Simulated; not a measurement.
Stepwise reaction of `[CH3][Al]([CH3])[OH]` with hydrogen, as a gas-phase model of exchange steps in deposition or etching. ΔE in kJ/mol; ΔG adds harmonic PBE0-D4 terms to CCSD(T)/CBS, at 1 bar.

Calculated with an electronic-structure code (gas phase, PBE0-D4/def2-TZVP geometries, no zero-point term in ΔE). CBS: MP2 limit from def2 TZ/QZ plus the TZ coupled-cluster correction, frozen cores. This one scheme is used for every species. DFT in def2-TZVPP. B3LYP here is the variant with VWN-RPA as its local correlation; programs differ in this. One conformer a species, not always the lowest.

```json
{"step": "2", "reaction": "`[CH3][AlH][OH]` + H₂ → `[OH][AlH2]` + CH₄", "PBE-D4": "-17.8", "B3LYP-D4": "-24.0", "ωB97M-V": "-21.1", "CCSD(T)/CBS": "-20.9", "ΔG(600 K)": "-9.3"}
```

Task: Give the row of step 1, `[CH3][Al]([CH3])[OH]` + H₂ → `[CH3][AlH][OH]` + CH₄. (An estimate is asked.)

Result: The calculation gave: 
| step | reaction | PBE-D4 | B3LYP-D4 | ωB97M-V | CCSD(T)/CBS | ΔG(600 K) |
| --- | --- | --- | --- | --- | --- | --- |
| 1 | `[CH3][Al]([CH3])[OH]` + H₂ → `[CH3][AlH][OH]` + CH₄ | -21.3 | -26.8 | -24.3 | -23.5 | -7.6 |

Task: By hand: ΔE of the 2 steps together at CCSD(T)/CBS.

Result: (-23.5) + (-20.9) = -44.4 kJ/mol, or -22.2 kJ/mol a step.

In ΔE the steps differ by no more than 2.6 kJ/mol. All are downhill at CCSD(T)/CBS. ΔG lies between -9.3 and -7.6 kJ/mol a step. PBE-D4 differs from CCSD(T)/CBS by 2.2 to 3.1 kJ/mol a step. Isolated molecules leave out the surface, adducts and barriers. Largest T1 diagnostic: 0.012.

Wall-clock times of runs on species here (2 to 11 atoms): PBE-D4/def2-TZVPP single point (5 runs), 0.1 to 5.5 s each; B3LYP-D4/def2-TZVPP single point (5 runs), 0.1 to 10 s each; PBE0-D4/def2-TZVP relaxation (5 runs), 0.15 s to 1.9 min each; PBE0-D4/def2-TZVP vibrational analysis (5 runs), 0.15 s to 4.7 min each. They ran on 2 threads (processor not recorded). The program was a development build.
